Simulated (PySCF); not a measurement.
Job file and geometry (Å, from PBE0-D3(BJ)/def2-SVP) of an NMR shielding run on (H2In-mu-F)2, GIAO wB97X-D/pcSseg-1 In:def2-TZVP NMR shielding, core potentials past Kr, else non-relativistic, gas phase in PySCF 2.14.0, density-fitted response routines; density fitting, a coarse starting grid and PySCF grid level 2 are the driver's defaults:

```
$ OMP_NUM_THREADS=1 python probes_run.py task.json out

{"job": {"kind": "nmr", "xc": "wB97X-D", "basis": {"default": "pcSseg-1", "In": "def2-TZVP"}, "pop": false}, "charge": 0, "multiplicity": 1}
In     0.097099    -1.057055    -1.338920
H      1.000044    -0.330209    -2.594065
H     -0.750977    -2.491636    -0.962167
F     -1.075762     0.535427    -0.506462
In    -0.064612     1.034769     1.316970
H     -0.970976     0.283180     2.555541
H      0.780641     2.479178     0.972543
F      1.122754    -0.539304     0.472851
```

Q: Write the output of this run.

A: 
```
coarse grid: 36664 points
cycle   1  E = -581.2921221111  dE = -6.498e+01  |g| = 2.555e+00  |ddm| = 6.392e+01
cycle   2  E = -581.5407969266  dE = -2.487e-01  |g| = 2.648e+00  |ddm| = 8.783e+00
cycle   3  E = -582.4956119938  dE = -9.548e-01  |g| = 1.700e-01  |ddm| = 2.666e+00
cycle   4  E = -582.4970312089  dE = -1.419e-03  |g| = 1.706e-01  |ddm| = 1.926e-01
cycle   5  E = -582.5010845824  dE = -4.053e-03  |g| = 1.069e-02  |ddm| = 1.089e-01
cycle   6  E = -582.5011240632  dE = -3.948e-05  |g| = 4.097e-03  |ddm| = 2.620e-02
cycle   7  E = -582.5011289065  dE = -4.843e-06  |g| = 5.385e-04  |ddm| = 9.349e-03
final grid: 72784 points
cycle   8  E = -582.5062330562  dE = -2.525e-05  |g| = 2.662e-03  |ddm| = 3.768e-02
cycle   9  E = -582.5062334749  dE = -4.187e-07  |g| = 2.269e-03  |ddm| = 4.219e-03
cycle  10  E = -582.5062341609  dE = -6.860e-07  |g| = 3.313e-04  |ddm| = 2.872e-03
cycle  11  E = -582.5062341746  dE = -1.369e-08  |g| = 1.101e-04  |ddm| = 3.332e-04
cycle  12  E = -582.5062341766  dE = -1.947e-09  |g| = 5.682e-06  |ddm| = 1.368e-04
cycle  13  E = -582.5062341766  dE = -1.592e-11  |g| = 2.524e-06  |ddm| = 2.595e-05
converged SCF energy = -582.5062341766

GIAO shielding tensors (ppm)
atom      isotropic    diamagn.    paramagn.     s11        s22        s33       span
  0 In         nan         nan         nan        nan        nan        nan        nan
  1 H       25.851      26.977      -1.126     18.406     18.861     40.288     21.882
  2 H       25.848      26.995      -1.147     18.392     18.891     40.260     21.868
  3 F      374.750     476.727    -101.977    233.834    410.175    480.241    246.407
  4 In         nan         nan         nan        nan        nan        nan        nan
  5 H       25.853      27.009      -1.156     18.398     18.901     40.262     21.864
  6 H       25.855      26.986      -1.130     18.408     18.863     40.295     21.887
  7 F      374.387     476.707    -102.320    233.315    409.848    479.996    246.681
```

Q: Turn these shieldings into chemical shifts. Scale: ¹H (31.38 ppm) vs TMS; ¹⁹F (187.16 ppm) against CFCl3 (reference shieldings calculated alike).

A: Averaging equivalent atoms: H 1/2/5/6: 5.53; F 3/7: -187.4 ppm. No reference was computed at this level for In. Unscaled 19F shifts against computed CFCl3 carry errors that often reach 10 to 50 ppm.

In is described by an effective core potential, so it has no shielding of its own here; spin–orbit effects on the atoms bonded to it, which can be large, are absent, and the values of these neighbours are rough.

Size and cost of the density-fitted run: 154 basis functions, 40 s wall time on 1 thread of an AMD EPYC, shared host; peak memory 0.84 GiB.
